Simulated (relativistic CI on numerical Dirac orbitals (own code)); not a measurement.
## Ds77+: q coefficients and field-shift factors

Method of calculation: Dirac-Coulomb-Breit CI, orbitals from a KLI potential per configuration, derivatives by finite differences, unscaled Slater integrals, QED left out (own radial code, finite nucleus).

CI space (outside the closed core [Ar] 3d10): 4s2 4p3, 4s2 4p2 4d, 4s 4p4, 4s2 4p 4d2, 4s2 4p2 4f, 4p5, 4s 4p3 4d, 4s2 4p 4f2. Levels of other configurations are missing.

With x = (α/α₀)² − 1 an excitation energy changes as ω = ω₀ + qx; K = 2q/ω₀ is the relative enhancement. Terms are leading LS components, so labels can repeat. The field-shift factor is F = δν/δ⟨r²⟩ for the transition from the lowest level.

Lowest level 4s2 4p3 2P°_3/2.

| Level | ω₀ (cm⁻¹) | q (cm⁻¹) | K | F (GHz/fm²) |
| --- | --- | --- | --- | --- |
| 4s2 4p2 4d 2D_3/2 | 2371956 | 210400 | 0.177 | 448 |
| 4s2 4p2 4d 2D_5/2 | 3739649 | 1.552e+06 | 0.83 | 731 |
| 4s2 4p2 4f 2F°_5/2 | 6238169 | 1.607e+06 | 0.515 | 991 |
| 4s2 4p2 4f 2F°_7/2 | 6675098 | 1.945e+06 | 0.583 | 1250 |
| 4s2 4p3 4S°_3/2 | 6787380 | 1.168e+07 | 3.44 | -19900 |
| 4s2 4p3 2D°_5/2 | 6860260 | 1.161e+07 | 3.38 | -19700 |
| 4s2 4p3 2P°_1/2 | 6958000 | 1.167e+07 | 3.35 | -19800 |
| 4s 4p4 4P_5/2 | 8525151 | 1.208e+07 | 2.83 | -91500 |
| 4s 4p4 2S_1/2 | 8753765 | 1.207e+07 | 2.76 | -88700 |
| 4s 4p4 2P_3/2 | 8762437 | 1.203e+07 | 2.75 | -83900 |
| 4s2 4p2 4d 4F_5/2 | 9144611 | 1.188e+07 | 2.6 | -19500 |
| 4s2 4p2 4d 4D_1/2 | 9160520 | 1.189e+07 | 2.6 | -19700 |
| 4s2 4p2 4d 4F_3/2 | 9163000 | 1.189e+07 | 2.59 | -20800 |
| 4s2 4p2 4d 2G_7/2 | 9223196 | 1.187e+07 | 2.57 | -19300 |
| 4s2 4p2 4d 2D_5/2 | 9450050 | 1.188e+07 | 2.51 | -20300 |
| 4s2 4p2 4d 2D_3/2 | 9495623 | 1.187e+07 | 2.5 | -26700 |
| 4s2 4p2 4d 2P_1/2 | 9502031 | 1.188e+07 | 2.5 | -22900 |
| 4s2 4p2 4d 4D_7/2 | 10389108 | 1.321e+07 | 2.54 | -19000 |
| 4s2 4p2 4d 2G_9/2 | 10474940 | 1.319e+07 | 2.52 | -19000 |
| 4s2 4p2 4d 2P_3/2 | 10504104 | 1.322e+07 | 2.52 | -19400 |
| 4s2 4p2 4d 2F_5/2 | 10531290 | 1.322e+07 | 2.51 | -19100 |
| 4s2 4p2 4d 4P_5/2 | 10664177 | 1.321e+07 | 2.48 | -19800 |
| 4s2 4p2 4d 2F_7/2 | 10692135 | 1.322e+07 | 2.47 | -19000 |

At this charge energies of transitions that change n are usually good to better than 1 %, and those within a shell (Δn = 0) to a few per cent.
